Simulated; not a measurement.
Values are calculated unless marked as measured or tabulated.
Ir2+, configuration [Xe] 4f14 5d7.

Code: a radial shooting solver on a logarithmic mesh with Libxc functionals. Model: Dirac Kohn-Sham, BLYP, spin-unpolarised, spherical densities, finite nucleus; open shells fill j = l - 1/2 first; Fermi nuclear charge, rms radius 5.4032 fm.

Energy parts (hartree):
total: -17854.5989
kinetic: 20335.6016
electron-nucleus: -44752.2575
Hartree: 6911.4653
exchange-correlation: -349.4083

Orbitals (lengths in bohr, moments of r in powers of bohr; r(max) is where P^2 peaks):
orbital,occ.,eigenvalue (hartree),<1/r>,r(max),<r^4>
1s1/2,2,-2793.238,92.14,0.01082,4.814e-07
2s1/2,2,-488.8232,22.56,0.06251,0.00007086
2p1/2,2,-468.4367,22.53,0.04620,0.00004231
2p3/2,4,-408.6098,18.59,0.05335,0.00006391
3s1/2,2,-114.8014,8.282,0.1759,0.002593
3p1/2,2,-105.6340,8.199,0.1644,0.002270
3p3/2,4,-92.53551,7.175,0.1790,0.003079
3d3/2,4,-77.17035,7.072,0.1397,0.002061
3d5/2,6,-74.33933,6.835,0.1437,0.002260
4s1/2,2,-24.97831,3.495,0.3977,0.05939
4p1/2,2,-21.10502,3.386,0.3964,0.06397
4p3/2,4,-18.00547,3.030,0.4268,0.08640
4d3/2,4,-11.64311,2.822,0.4210,0.1064
4d5/2,6,-11.06779,2.739,0.4305,0.1167
5s1/2,2,-4.22804,1.392,0.8915,1.692
5p1/2,2,-3.01104,1.264,0.9470,2.491
4f5/2,6,-2.97605,2.333,0.3925,0.2576
4f7/2,8,-2.86140,2.300,0.3972,0.2743
5p3/2,4,-2.51116,1.135,1.028,3.587
5d3/2,4,-0.91673,0.8162,1.274,16.22
5d5/2,3,-0.86877,0.7861,1.314,18.73

The highest occupied level is 5d5/2 at -23.640 eV. For comparison, the ionisation energy in NIST's Atomic Spectra Database is 28 eV (theoretical). In exact Kohn-Sham theory the highest level is minus the ionisation energy, but local and semilocal functionals leave it too shallow, through self-interaction and a potential that decays too fast; potentials with the right tail come closer.

Beside tabulated values, note that spin-unpolarised runs miss the spin-polarisation part of the exchange energy of open shells.

Cost: the calculation behind this needed 0.13 s (wall time) on one thread of Intel Xeon 6975P-C. The host was shared with other jobs.
